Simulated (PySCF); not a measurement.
B(CNMe)H3, C2H6BN.
Cartesian coordinates in Å at the PBE0-D3(BJ)/def2-SVP level; atoms count from 1:
```
atom  x, y, z in Å
B1     0.0003    0.0058   -2.0782
C2     0.0006    0.0009   -0.5383
N3     0.0016   -0.0027    0.6253
C4    -0.0003   -0.0056    2.0299
H5    -1.0342   -0.0166    2.4048
H6     0.5069    0.8936    2.4089
H7     0.5245   -0.8962    2.4052
H8     1.1765    0.0085   -2.4193
H9    -0.5893    1.0248   -2.4158
H10   -0.5866   -1.0125   -2.4226
```

The closed-shell ground state was solved at several levels (PySCF, density fitting, gas phase, non-relativistic).

```
            level  basis functions  total energy (Eh)  HOMO (eV)  LUMO (eV)  gap (eV)  dipole (D)
wB97X-D/def2-SVPD              128          -159.2175      -9.95       1.53     11.48        6.48
      B3LYP/pcJ-1              168          -159.4022      -7.91      -0.46      7.45        6.49
     KT2/pcSseg-1               98          -162.1272      -6.88      -1.12      5.76        6.15
```

Problem. Estimate the row for PBE0/pcSseg-1, a basis of 98 functions; the other rows only guide the guess.

Solution. Total energy -159.1617 Eh, HOMO -8.09 eV, LUMO -0.18 eV, gap 7.91 eV, dipole 6.45 D.

Problem. Over all these levels, which gives the widest orbital gap and which the narrowest?

Solution. wB97X-D/def2-SVPD (range-separated hybrid) has the widest, 11.48 eV, and KT2/pcSseg-1 (GGA) the narrowest, 5.76 eV. Functional and basis both differ between the two, so the spread mixes both effects.

Problem. How far do the dipole and the HOMO energy spread over the levels?

Solution. The dipole runs from 6.15 to 6.49 D (mean 6.39 D) and the HOMO from -9.95 to -6.88 eV.

The pairwise dispersion term of wB97X-D wasn't added to the energies; at a given geometry it leaves orbitals and properties as they are.

Wall times with 10 atoms in the input: PBE0/pcSseg-1 NMR shielding, 5.7 s; KT2/pcSseg-1 NMR shielding, 6.6 s; B3LYP/pcJ-1 indirect spin-spin coupling, 10 s; TDDFT wB97X-D/def2-SVPD, 21 s. They ran on one thread (processor not recorded). Each time covers all that its run computed.
